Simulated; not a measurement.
Results of a calculation; reference values are marked as such.
Rh+, configuration [Ar] 3d10 4s1.5 4p6 4d8 5d0.5 (fractional occupations, a model configuration). Level of theory: scalar-relativistic Kohn-Sham, LDA (Slater exchange, VWN5 correlation), spin-polarised, spherical densities, finite nucleus; open shells are filled with parallel spins first (spin-orbit coupling, left out, can overturn this in heavy ions); Fermi nuclear charge, rms radius 4.4945 fm (a radial shooting solver on a logarithmic mesh with Libxc functionals).

Normalised radial functions P(r) = r R(r), r in bohr:

r	4p down
0.001305	0.0010
0.002093	0.0024
0.003329	0.0055
0.005336	0.0128
0.008555	0.0292
0.01372	0.0643
0.02199	0.1324
0.03525	0.2430
0.05652	0.3624
0.09061	0.3514
0.1453	0.0128
0.2329	-0.5066
0.3704	-0.4321
0.5938	0.5224
0.952	1.0990
1.526	0.6348
2.447	0.1340
3.923	0.0078
6.289	0.0001
10.08	0.0000
16.16	0.0000

4p down: eigenvalue -62.121 eV, 2 radial nodes at r = 0.147, 0.472 bohr, <r> = 1.08 bohr, 90 % of the charge inside 1.59 bohr.

The calculation behind this took 0.18 s (wall time) on one thread (processor not recorded).
